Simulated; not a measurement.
Reactions of C3H3F3O (`FCC1(F)OC1F`).

Gas-phase electronic energies from the program, PBE0-D4/def2-TZVP geometries. CBS: MP2 limit from def2 TZ/QZ plus the TZ coupled-cluster correction, frozen cores. This one scheme is used for every species, atoms too. DFT in def2-TZVPP. No spin–orbit coupling; open shells (•) take unrestricted orbitals. Spin–orbit coupling would lower the free atoms: a little for C, F, O. Elements past krypton have def2 core potentials. Bonds to Sn are less sure, by a few kJ/mol each and by 10 to 20 or more in all where they break to atoms, as the def2 sets lack core-valence functions. One conformer a species, not always the lowest.

```tsv
reaction	ωB97M-V (kcal/mol)	CCSD(T)/CBS(def2) (kcal/mol)
`FC[C@@]1(F)O[C@H]1F` + H–F → `FC1OC1(F)F` + `CF`	7.7	10.7
`FC[C@@]1(F)O[C@H]1F` → `FC(F)[C@H]1O[C@H]1F`	-2.1	-2.4
`FC[C@@]1(F)O[C@H]1F` → `F[C@@H]1O[C@H]1F` + `[CH]F`	90.8	90.9
`FC[C@@]1(F)O[C@H]1F` + H₂ → `F[C@@H]1O[C@H]1F` + `CF`	-8.6	-9.1
`FC[C@@]1(F)O[C@H]1F` → 3 C• + 3 F• + 3 H• + O•	986.7	980.1
`FC[C@@]1(F)O[C@H]1F` + `[SH][SnH2][Cl]` → `FC[S][SnH2][Cl]` + `F[C@@H]1O[C@H]1F`	6.2	5.7
`FC[C@@]1(F)O[C@H]1F` + H₂ → `FC[C@@H]1O[C@H]1F` + H–F	-16.0	-19.5
`FC[C@@]1(F)O[C@H]1F` + `BC[SiH3]` → `BC[SiH2]CF` + `F[C@@H]1O[C@H]1F`	0.1	0.0
`FC[C@@]1(F)O[C@H]1F` → `FC1OC1(F)F` + `[CH2]` (triplet)	100.8	101.0
```

Largest T1 diagnostic: 0.018, for `[CH]F`.

Wall-clock times of runs on species here (2 to 13 atoms): PBE0-D4/def2-TZVPP single point (14 runs), 0.05 to 8.1 s each; PBE0-D4/def2-TZVP vibrational analysis (12 runs), 0.15 s to 6.1 min each. They ran on 2 to 4 threads of various AMD EPYC, Arm Neoverse and Intel Xeon processors (where recorded). Some hosts were shared, and the program was a development build.
